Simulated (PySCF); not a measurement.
C₂H₆MgS (SMILES C[CH2][Mg][SH]), singlet, at a GFN2-xTB geometry (such geometries of metal compounds can be far from the true shape); PySCF with B3LYP/6-31G, IEF-PCM(toluene).

PySCF was given this input:
```python
from pyscf import gto, scf, dft, solvent

mol = gto.M(
    atom='''
Mg   -0.451870   -0.319307    0.934083
C     0.242333   -1.989119   -0.172858
C     0.777303   -1.366462   -1.451232
H    -0.551921   -2.702238   -0.406245
H     1.041501   -2.524777    0.345741
H     1.572338   -0.647399   -1.229764
H    -0.017715   -0.841493   -1.990024
H     1.190099   -2.126474   -2.120044
S    -0.199356    1.892920    0.170563
H    -0.739977    2.520824    1.206875
''',
    basis='6-31g',
    charge=0,
    spin=0,
    verbose=4,
)

mf = dft.RKS(mol)
mf.xc = 'b3lyp'
mf = mf.PCM()
mf.with_solvent.method = 'IEF-PCM'
mf.with_solvent.eps = 2.3741
mf.kernel()
mf.analyze()
```

It wrote (shortened):

```
PySCF version 2.14.0

[INPUT] verbose = 4
[INPUT] num. atoms = 10
[INPUT] num. electrons = 46
[INPUT] charge = 0
[INPUT] spin (= nelec alpha-beta = 2S) = 0
[INPUT] symmetry False subgroup None
[INPUT] Mole.unit = angstrom
[INPUT] Symbol           X                Y                Z      unit          X                Y                Z       unit  Magmom
[...]
nuclear repulsion = 168.837426448557
number of shells = 36
number of NR pGTOs = 160
number of NR cGTOs = 56
basis = 6-31g
ecp = {}

******** <class 'pyscf.solvent._attach_solvent.PCMRKS'> ********
method = PCMRKS
initial guess = minao
damping factor = 0
level_shift factor = 0
DIIS = <class 'pyscf.scf.diis.CDIIS'>
diis_start_cycle = 1
diis_space = 8
diis_damp = 0
SCF conv_tol = 1e-09
SCF conv_tol_grad = None
SCF max_cycles = 50
direct_scf = True
direct_scf_tol = 1e-13
XC library pyscf.dft.libxc version 7.1.2
    S. Lehtola, C. Steigemann, M. J. T. Oliveira, and M. A. L. Marques,  SoftwareX 7, 1–5 (2018)
XC functionals = b3lyp
    P. J. Stephens, F. J. Devlin, C. F. Chabalowski, and M. J. Frisch,  J. Phys. Chem. 98, 11623 (1994)
radial grids:
    Treutler-Ahlrichs [JCP 102, 346 (1995); DOI:10.1063/1.469408] (M4) radial grids

becke partition: Becke, JCP 88, 2547 (1988); DOI:10.1063/1.454033
pruning grids: <function nwchem_prune>
grids dens level: 3
symmetrized grids: False
atomic radii adjust function: <function treutler_atomic_radii_adjust>
small_rho_cutoff = 0
******** <class 'pyscf.solvent.pcm.PCM'> (In testing) ********

WARN: PCM is an experimental feature. It is still in testing.
Features and APIs may be changed in the future.

lebedev_order = 29 (302 grids per sphere)
eps = 2.3741
frozen = False
Set gradient conv threshold to 3.16228e-05
Initial guess from minao.
tot grids = 124544
PCM E_diel = -0.000650481388967357
Solvent Energy = -0.000650481388967357
init E= -678.131712554752
[...]
PCM E_diel = -0.0255442166405963
Solvent Energy = -0.0255442166405963
cycle= 1 E= -677.980673191769  delta_E= 0.151  |g|= 0.545  |ddm|=  2.7
[...]
PCM E_diel = -0.00590719792115766
Solvent Energy = -0.00590719792115766
cycle= 2 E= -677.850028517443  delta_E= 0.131  |g|= 0.824  |ddm|= 1.71
[...]
PCM E_diel = -0.0124354405161552
Solvent Energy = -0.0124354405161552
cycle= 3 E= -678.078843380466  delta_E= -0.229  |g|=  0.1  |ddm|= 1.07
[...]
PCM E_diel = -0.0132962365925746
Solvent Energy = -0.0132962365925746
cycle= 4 E= -678.082017637334  delta_E= -0.00317  |g|= 0.0253  |ddm|= 0.163
[...]
PCM E_diel = -0.012790051954998
Solvent Energy = -0.012790051954998
cycle= 5 E= -678.082243276908  delta_E= -0.000226  |g|= 0.0018  |ddm|= 0.0393
[...]
PCM E_diel = -0.0127910791689857
Solvent Energy = -0.0127910791689857
cycle= 6 E= -678.082244198943  delta_E= -9.22e-07  |g|= 0.00071  |ddm|= 0.00265
[...]
PCM E_diel = -0.0127986593726468
Solvent Energy = -0.0127986593726468
cycle= 7 E= -678.082244338755  delta_E= -1.4e-07  |g|= 0.000151  |ddm|= 0.000818
[...]
PCM E_diel = -0.0127989778041581
Solvent Energy = -0.0127989778041581
cycle= 8 E= -678.082244346068  delta_E= -7.31e-09  |g|= 1.61e-05  |ddm|= 0.000226
[...]
PCM E_diel = -0.0127990014561859
Solvent Energy = -0.0127990014561859
cycle= 9 E= -678.082244346197  delta_E= -1.29e-10  |g|= 2.1e-06  |ddm|= 3.99e-05
[...]
PCM E_diel = -0.0127989225938721
Solvent Energy = -0.0127989225938721
Extra cycle  E= -678.082244346196  delta_E= 1.02e-12  |g|= 2.37e-06  |ddm|= 6.93e-06
converged SCF energy = -678.082244346196
**** SCF Summaries ****
Total Energy =                        -678.082244346195694
Nuclear Repulsion Energy =             168.837426448557153
One-electron Energy =                -1272.238016592080839
Two-electron Energy =                  425.331144719921895
Two-electron Coulomb Energy =          480.708754034358606
DFT Exchange-Correlation Energy =      -55.377609314436690
HOMO-LUMO gap [eV] =                     4.214962292738925
**** MO energy ****
[...]
 ** Mulliken pop on meta-lowdin orthogonal AOs  **
 ** Mulliken pop  **
 ** Mulliken atomic charges  **
charge of    0Mg =      1.18030
charge of    1C =     -0.63007
charge of    2C =     -0.31585
charge of    3H =      0.08924
charge of    4H =      0.08930
charge of    5H =      0.09889
charge of    6H =      0.09833
charge of    7H =      0.10187
charge of    8S =     -0.80322
charge of    9H =      0.09121
Dipole moment(X, Y, Z, Debye): -2.06627, -2.78059,  4.36318
```
